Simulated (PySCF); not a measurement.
Input for PySCF:
```python
from pyscf import gto, scf, cc

mol = gto.Mole()
mol.atom = '''
    C     0.000000    0.000000    0.000000
    H    -0.029199    1.102235   -0.007533
    H     0.969176   -0.525803    0.007720
    H    -0.939977   -0.576432   -0.000187
'''
mol.basis = 'def2-svp'
mol.charge = 1
mol.spin = 0
mol.verbose = 4
mol.build()

mf = scf.RHF(mol)
mf.kernel()

mycc = cc.CCSD(mf)
mycc.kernel()
et = mycc.ccsd_t()
print('E(CCSD(T)) = %.10f' % (mycc.e_tot + et))
```

Task: What does this run give for the nuclear repulsion energy, SCF-reference HOMO-LUMO gap, MP2 correlation energy, T1 diagnostic, SCF-reference HOMO energy?

Result: 
The nuclear repulsion energy is 9.4697 Eh. The SCF-reference HOMO-LUMO gap is 18.08 eV, the MP2 correlation energy comes out as -0.1102 Eh and the T1 diagnostic is 0.004. The SCF-reference HOMO energy is -25.75 eV.
